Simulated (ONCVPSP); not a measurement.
# Which change was made? (No, ONCV)

* Element: nobelium (No)
* Generator: ONCVPSP 4.0.1
* Type: optimised norm-conserving Vanderbilt (ONCV)
* Functional: PBE
* Relativity: fully relativistic
* Frozen core: [Xe] 4f14 5d10
* Valence charge: 24
* Reference configuration: 5f14 6s2 6p6 7s2
* Partial waves: 6s+7s: rc 2.20 bohr, ncon 3, nbas 6, qcut 4.2 1/bohr, 2 projectors; 6p: rc 2.25 bohr, ncon 4, nbas 8, qcut 6.5 1/bohr, 1 projector; d scattering state at 0.4 Ha: rc 1.85 bohr, ncon 5, nbas 10, qcut 5.3 1/bohr, 1 projector; 5f: rc 1.30 bohr, ncon 4, nbas 8, qcut 13 1/bohr, 3 projectors, debl 1.8 Ha
* Local potential: polynomial inside 1.10 bohr (lpopt 4, dvloc0 3 Ha)
* Core correction: Teter function, fcfact 2.5, rcfact 1.4

Open shells are filled in proportion to 2j + 1.

In the d channel the program set the typed energies aside and used 0.050 Ha (j = l + 1/2; the other j can differ).

Cutoffs, loose and tight: the cutoffs (Ha) at which the residual kinetic energy of the hardest occupied pseudo-wave falls to 1 and 0.1 mHa per electron. They do not see the model core or the augmentation charge, which bear on the density cutoff. Test errors are all-electron minus pseudo excitation energies from the reference, over the configurations 5f14 6s2 6p6 7s1; 5f14 6s2 6p6 7s0; 5f13 6s2 6p6 7s0; 5f12 6s2 6p6 7s0; variants that change the core or the reference have their own tests. The largest error is taken over the tests solved by every variant that gives reliable tests at all, those not shown here included: 5f13 6s2 6p6 7s0; 5f14 6s2 6p6 7s0; 5f14 6s2 6p6 7s1.

The base gives: outcome: generated, projector energies reset by the program; cutoff, loose: 69 Ha; cutoff, tight: 76 Ha; bound ghosts: none; GHOST(+) flags above zero: s, p3/2; largest test error (meV): +74.

Problem. After one change the result is: outcome: generated, projector energies reset by the program; cutoff, loose: 59 Ha; cutoff, tight: 144 Ha; bound ghosts: none; GHOST(+) flags above zero: s; largest test error (meV): +97. Which change was it?
A. s: qcut 5.3; p: qcut 8.2; d: qcut 6.7; f: qcut 16.4
B. s: qcut 6; p: qcut 9.2; d: qcut 7.5; f: qcut 18.5
C. s: qcut 3.6; p: qcut 5.5; d: qcut 4.5; f: qcut 11

Solution. C. The others give: s: qcut 5.3; p: qcut 8.2; d: qcut 6.7; f: qcut 16.4 → outcome: generated, projector energies reset by the program; cutoff, loose: 85 Ha; cutoff, tight: 96 Ha; bound ghosts: none; GHOST(+) flags above zero: s; largest test error (meV): +31 | s: qcut 6; p: qcut 9.2; d: qcut 7.5; f: qcut 18.5 → outcome: generated, projector energies reset by the program; cutoff, loose: 109 Ha; cutoff, tight: 126 Ha; bound ghosts: none; GHOST(+) flags above zero: s; largest test error (meV): +6.7.

Run times: 4 timed runs behind this took 8.3 to 9.1 s of wall time each, on one thread (processor not recorded).
